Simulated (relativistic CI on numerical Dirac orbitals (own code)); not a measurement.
## Radial parameters of Og72+

Computed by Dirac-Coulomb-Breit CI, separate exchange-only KLI orbitals for each configuration, model QED (radiative potential, 1s self-energy scaled to tabulated hydrogen-like ionisation energies up to Z = 110 and extrapolated), unscaled Slater integrals (own radial code, finite nucleus).

Slater integrals F^k, G^k are unscaled and averaged over j, outside the closed core [Ar] 3d10; ζ comes from projecting the Hamiltonian with its Breit term on Σ l·s of the shell.

- 4s²4p⁶4d⁹4f: ζ(4d) = 626250, F^2(4d,4f) = 448710, F^4(4d,4f) = 289890, G^1(4d,4f) = 426670, G^3(4d,4f) = 303370, G^5(4d,4f) = 225720, ζ(4f) = 143350 cm⁻¹; <r>(4d) = 0.2234, <r^2>(4d) = 0.05732, <r>(4f) = 0.2041, <r^2>(4f) = 0.04698 (bohr units).
- 4s²4p⁵4d¹⁰4f: ζ(4p) = 6.4824e+06, F^2(4p,4f) = 461840, G^2(4p,4f) = 354350, G^4(4p,4f) = 262620, ζ(4f) = 143070 cm⁻¹; <r>(4p) = 0.2176, <r^2>(4p) = 0.05431, <r>(4f) = 0.2041, <r^2>(4f) = 0.04697 (bohr units).
- 4s²4p⁶4d⁹5s: ζ(4d) = 630060, G^2(4d,5s) = 90871 cm⁻¹; <r>(4d) = 0.2228, <r^2>(4d) = 0.05704, <r>(5s) = 0.3456, <r^2>(5s) = 0.1341 (bohr units).

Averages of the first 10 configurations, taken without configuration mixing, which lowers the lowest level and can move excited configurations by several eV; other configurations of the list can lie among them:

```csv
Configuration,Parity,States,Average energy above the lowest level (eV)
4s²4p⁶4d¹⁰,even,1,0.2
4s²4p⁶4d⁹4f,odd,140,537.6
4s²4p⁵4d¹⁰4f,even,84,1450.0
4s²4p⁶4d⁹5s,even,20,1428.0
4s4p⁶4d¹⁰4f,odd,28,2510.2
4s²4p⁶4d⁹5p,odd,60,1893.5
4s²4p⁶4d⁹5d,even,100,2299.7
4s²4p⁵4d¹⁰5s,odd,12,2342.6
4p⁶4d¹⁰4f²,even,91,5026.2
4p⁶4d⁹4f³,odd,3640,5565.0
```

The calculation behind this took 3.2 s (wall time) on one thread of Arm Neoverse N1. The host was shared with other jobs.
